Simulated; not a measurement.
`[SiH3]C[SiH]1CO1` + `[OH][Sc]([F])[Cl]` → `[F][Sc]([Cl])[O][SiH3]` + `C[SiH]1CO1`  (ligand exchange at the Si–C bond)

Computed with an electronic-structure code on PBE0-D4/def2-TZVP structures; ΔE is electronic, products minus reactants. CCSD(T)/CBS is the MP2 limit (def2-TZVPP, def2-QZVPP) plus CCSD(T) − MP2 in def2-TZVPP, frozen cores. For Sc outer-core shells are correlated without core-valence functions, which leaves a few kJ/mol of doubt a bond. Scalar relativity is left out up to krypton. Each species was taken in one conformer, which may not be the lowest.

`[SiH3]C[SiH]1CO1`:

Cartesian coordinates in Å:
```
Si 1.431 0.747 1.279
C -0.317 0.093 1.077
Si -0.940 0.172 -0.663
C -0.608 -1.102 -1.896
O -1.926 -1.041 -1.222
H 1.546 2.099 0.670
H 1.793 0.844 2.717
H 2.390 -0.162 0.598
H -0.349 -0.948 1.412
H -0.987 0.673 1.722
H -1.301 1.547 -1.075
H -0.057 -2.009 -1.653
H -0.675 -0.913 -2.965
```

`[OH][Sc]([F])[Cl]`:

```xyz
5

O     0.967    0.467   -0.785
Sc   -0.343   -0.130    0.358
F    -0.413    0.568    2.054
Cl   -1.880   -1.724   -0.301
H     1.669    0.819   -1.326
```

`[F][Sc]([Cl])[O][SiH3]`:

```xyz
8

F     0.472   -0.946   -3.053
Sc    1.176   -0.319   -1.482
Cl    3.433    0.089   -1.255
O     0.008   -0.018   -0.063
Si   -1.032    0.240    1.177
H    -2.268    0.894    0.672
H    -0.400    1.118    2.197
H    -1.390   -1.058    1.806
```

`C[SiH]1CO1`:

```xyz
10

C     0.043    0.554   -1.473
Si    0.388   -0.474    0.027
C    -0.267   -0.108    1.669
O    -0.906   -1.142    0.828
H     0.911    1.165   -1.734
H    -0.809    1.213   -1.295
H    -0.186   -0.085   -2.329
H     1.574   -1.350   -0.122
H     0.172   -0.517    2.577
H    -0.920    0.744    1.852
```

```json
{"species": "`[SiH3]C[SiH]1CO1`", "HF/CBS(def2) energy (Eh)": "-733.22369"}
{"species": "`[OH][Sc]([F])[Cl]`", "HF/CBS(def2) energy (Eh)": "-1394.53740"}
{"species": "`[F][Sc]([Cl])[O][SiH3]`", "HF/CBS(def2) energy (Eh)": "-1684.70601"}
{"species": "`C[SiH]1CO1`", "HF/CBS(def2) energy (Eh)": "-443.10489"}
```

Problem. Work out ΔE.

Solution. ΔE = (-1684.70601) + (-443.10489) − (-733.22369) − (-1394.53740) = -0.04981 Eh = -130.8 kJ/mol. CCSD(T)/CBS gives -107.1 kJ/mol.

Largest T1 diagnostic among the species: 0.016.

In def2-TZVPP, CCSD(T) changes the Hartree–Fock value by +22.5 kJ/mol (the triples alone add +3.0 kJ/mol) and MP2 changes it by +22.6 kJ/mol. From PBE to PBE0 (25 % exact exchange), in def2-TZVPP and without D4, ΔE moves by −3.5 kJ/mol. The D4 term adds +5.0 kJ/mol with B3LYP and +2.8 kJ/mol with PBE0; it sums over pairs of atoms, weighted by their polarisabilities, and B3LYP, whose exchange is more repulsive, gets the larger term.

B3LYP here is the variant with VWN-RPA as its local correlation; programs differ in this.

Wall-clock times of runs on species here (5 to 13 atoms): PBE0-D4/def2-TZVPP single point (4 runs), 1.9 to 5.5 s each on 2 to 4 threads; MP2/def2-QZVPP single point (4 runs), 5 to 32 s each on 2 to 4 threads, plus one NVIDIA H100 GPU for one of the runs; PBE0-D4/def2-TZVP relaxation (4 runs), 23 to 52 s each on 2 to 4 threads, plus one NVIDIA H100 GPU for one of the runs; PBE0-D4/def2-TZVP vibrational analysis (3 runs), 45 s to 2.3 min each on 2 to 4 threads, plus one NVIDIA H100 GPU for one of the runs; CCSD(T)/def2-TZVPP single point (4 runs), 5.5 s to 4.2 min each on 2 to 4 threads, plus one NVIDIA H100 GPU for one of the runs. They ran on various AMD EPYC and Arm Neoverse processors (where recorded). Some hosts and some GPUs were shared, and the program was a development build.
